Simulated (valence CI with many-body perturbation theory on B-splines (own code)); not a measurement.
Pa70+: E2, M1 decay

Calculated by configuration interaction combined with many-body perturbation theory (CI+MBPT): three valence electrons over a frozen Dirac-Fock core [Ar], a basis of 9 s, 9 p, 10 d, 8 f, 5 g, 3 h, 1 i functions for each j, with the one-electron correlation potential Σ1, the two-electron term Σ2, the three-electron term Σ3, Breit, model QED; selected CI, second order for the rest (own B-spline code, finite nucleus).

No measured spectrum was set against this ion. As an estimate, large intervals hold to a few tenths of a per cent, small ones and those within an open d or f shell to about a per cent. The list stops below the first excitations out of the core. Only levels of the ground parity were solved; by the run's estimate the other parity begins above the list, which can be wrong where configurations are misplaced.

Lines 1 to 8 of 8 in falling wavelength, among levels below 2476200 cm⁻¹, chosen from the decays that carry over 1 % of a level's rate. Wavelengths and rates use the calculated energies. Electric multipoles are in the length gauge, E1 and E2 with the static RPA response of the core. S is in atomic units (e²a₀⁴ for E2 and M2, e²a₀⁶ for E3), for M1 in squared Bohr magnetons. Weak lines are less certain than strong ones. Lines between different terms over intervals too small for the method are left out, as are lines whose strength nearly cancels. The highest levels of a list are the least certain.

Levels are named by their leading jj configuration (3d3/2^4 stands for four electrons in 3d with j = 3/2), which in mixed levels can hold well under half, so a name can repeat and another be missing. Letters in brackets count levels of one name in rising energy.

| λ vac (Å) | Upper | Lower | Type | A (s⁻¹) | S (a.u.) |
| --- | --- | --- | --- | --- | --- |
| 1093 | (3d3/2^2 3d5/2) J=9/2 | (3d3/2^2 3d5/2) J=5/2 [a] | E2 | 2.65e-04 | 3.70e-06 |
| 960.2 | (3d3/2^2 3d5/2) J=7/2 | (3d3/2^2 3d5/2) J=5/2 [a] | M1 | 1.07e+04 | 2.81e+00 |
| 312.5 | (3d3/2^2 3d5/2) J=5/2 [b] | (3d3/2^2 3d5/2) J=3/2 | M1 | 6.08e+04 | 4.13e-01 |
| 67.19 | (3d3/2^2 3d5/2) J=5/2 [a] | (3d3/2^3) J=3/2 | M1 | 6.99e+07 | 4.72e+00 |
| 64.47 | (3d3/2^2 3d5/2) J=3/2 | (3d3/2^3) J=3/2 | M1 | 5.47e+07 | 2.17e+00 |
| 62.79 | (3d3/2^2 3d5/2) J=7/2 | (3d3/2^3) J=3/2 | E2 | 2.11e+04 | 1.47e-04 |
| 62.20 | (3d3/2^2 3d5/2) J=1/2 | (3d3/2^3) J=3/2 | M1 | 2.00e+07 | 3.57e-01 |
| 53.45 | (3d3/2^2 3d5/2) J=5/2 [b] | (3d3/2^3) J=3/2 | M1 | 4.08e+06 | 1.38e-01 |

Timing: the run behind this needed 34 s of wall time on one thread of Arm Neoverse V1. The host was shared, so the time is rough.
